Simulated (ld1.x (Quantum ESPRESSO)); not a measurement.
**Hf (Z = 72): ultrasoft pseudisation with PBE, scalar-relativistic reference atom.**

The input file (ld1.x (Quantum ESPRESSO) 7.5):

```
&input
   title='Hf', zed=72., rel=1, dft='PBE', iswitch=3,
   config='[Xe] 4f14 5d2 6s2 6p0',
   nld=3, rlderiv=3.00, eminld=-7.0, emaxld=5.0, deld=0.02
 /
 &inputp
   pseudotype=3, tm=.true., lloc=-2, rcloc=1.65,
   nlcc=.false.,
   which_augfun='PSQ', rmatch_augfun=1.45,
   file_pseudopw='Hf.UPF', file_wfcaegen='ae.wfc', file_wfcncgen='nc.wfc', file_beta='beta', file_chi='chi', file_wfcusgen='us.wfc'
 /
6
5S  1  0   2.00   0.00  1.50  1.95  0.0
6S  2  0   2.00   0.00  1.50  1.95  0.0
5P  2  1   6.00   0.00  1.75  1.95  0.0
6P  3  1   0.00   0.00  1.75  1.95  0.0
5D  3  2   2.00   0.00  2.05  2.75  0.0
5D  3  2   0.00   0.30  2.05  2.75  0.0
 &test
   configts(1)='5s2 5p6 5d2 6s2 6p0'
 /
```

Command:

```bash
ld1.x < Hf.in > Hf.out
```

The program printed (shortened: banner, matrices, multipoles, cross overlaps and the repeated all-electron block are left out):

```
[... start of the log left out ...]
     s(4S/4S) =  1.000000  <r> =   0.4682  <r2> =    0.2475  r(max) =   0.4375
     s(4P/4P) =  1.000000  <r> =   0.4976  <r2> =    0.2818  r(max) =   0.4599
     s(3D/3D) =  1.000000  <r> =   0.1890  <r2> =    0.0419  r(max) =   0.1550
     s(5S/5S) =  1.000000  <r> =   1.1348  <r2> =    1.4495  r(max) =   1.0109
     s(5P/5P) =  1.000000  <r> =   1.3423  <r2> =    2.0507  r(max) =   1.1599
     s(4D/4D) =  1.000000  <r> =   0.5352  <r2> =    0.3323  r(max) =   0.4716
     s(4F/4F) =  1.000000  <r> =   0.6773  <r2> =    0.5953  r(max) =   0.4542
     s(5D/5D) =  1.000000  <r> =   2.5139  <r2> =    7.9530  r(max) =   1.6876
     s(6S/6S) =  1.000000  <r> =   3.4500  <r2> =   13.5887  r(max) =   2.8888
     s(6P/6P) =  1.000000  <r> =   5.1293  <r2> =   30.7367  r(max) =   4.0484

     ------------------------ End of All-electron run ------------------------

     --------------------- Generating US pseudopotential ---------------------

      Generating local potential from pseudized AE potential:
      Matching radius rcloc =   1.6500
      Enforcing V''(0)=0 (lloc=-2)

      Local pseudo, rcloc= 1.646 Estimated cut-off energy=    11.78 Ry
      Wfc-us  5S rcutus= 1.961  Estimated cut-off energy=    14.62 Ry
      Wfc-us  6S rcutus= 1.961  Estimated cut-off energy=    29.69 Ry
      Wfc-us  5P rcutus= 1.961  Estimated cut-off energy=    21.89 Ry
      Wfc-us  6P rcutus= 1.961  Estimated cut-off energy=    39.25 Ry
      Wfc-us  5D rcutus= 2.782  Estimated cut-off energy=    14.85 Ry
      Wfc-us  5D rcutus= 2.782  Estimated cut-off energy=    18.90 Ry

     Q pseudized with Bessel functions
     Expected ecutrho=     176.1462 due to l1=  2   l2=  2

 %%%%%%%%%%%%%%%%%%%%%%%%%%%%%%%%%%%%%%%%%%%%%%%%%%%%%%%%%%%%%%%%%%%%%%%%%%%%%%
     Error in routine chargeps (1):
     negative rho
 %%%%%%%%%%%%%%%%%%%%%%%%%%%%%%%%%%%%%%%%%%%%%%%%%%%%%%%%%%%%%%%%%%%%%%%%%%%%%%

     stopping ...
```

The run stopped because the spherical valence density built from the smooth waves and the augmentation charge turned negative at some radius.

The run took about 0.59 s on one core of a shared server CPU.
